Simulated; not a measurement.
Results of a calculation; reference values are marked as such.
Problem. Excited configurations of U: one electron is placed in a higher orbital outside [Rn] 5f3 7s2. The ground configuration is [Rn] 5f3 6d1 7s2. Level of theory: scalar-relativistic Kohn-Sham, PBE, spin-polarised, spherical densities, finite nucleus; open shells are filled with parallel spins first (spin-orbit coupling, left out, can overturn this in heavy ions); Fermi nuclear charge, rms radius 5.8571 fm (a radial shooting solver on a logarithmic mesh with Libxc functionals). Excitation = E - E(ground); binding = E(ion) - E, where the ion is the core of charge +1; n* = 1/sqrt(2 binding) in atomic units, and the quantum defect is n - n*.

outer orbital  excitation (eV)  binding (eV)     n*  quantum defect  eigenvalue (eV)  <r> (bohr)
6f                       4.738         0.989  3.710           2.290           -0.468       15.97
7p                       1.757         3.970  1.851           5.149           -2.181       5.441
7f                       5.020         0.706  4.390           2.610           -0.401       26.93

Estimate the row for 7d.

Solution. excitation (eV) 4.138; binding (eV) 1.589; n* 2.927; quantum defect 4.073; eigenvalue (eV) -0.809; <r> (bohr) 11.00. The Delta-SCF ionisation energy is 5.726 eV (NIST Atomic Spectra Database: 6.194 eV, measured). Self-interaction in the functional shifts the binding energies and quantum defects, so they are the method's values and not measured ones. Open shells are spherical and high-spin; term and fine-structure splittings are not resolved. Spin-orbit splitting is averaged out at the scalar-relativistic level.

Timing: 6 timed runs behind this took 0.43 to 0.84 s of wall time each (median 0.51 s), on one thread (processor not recorded).
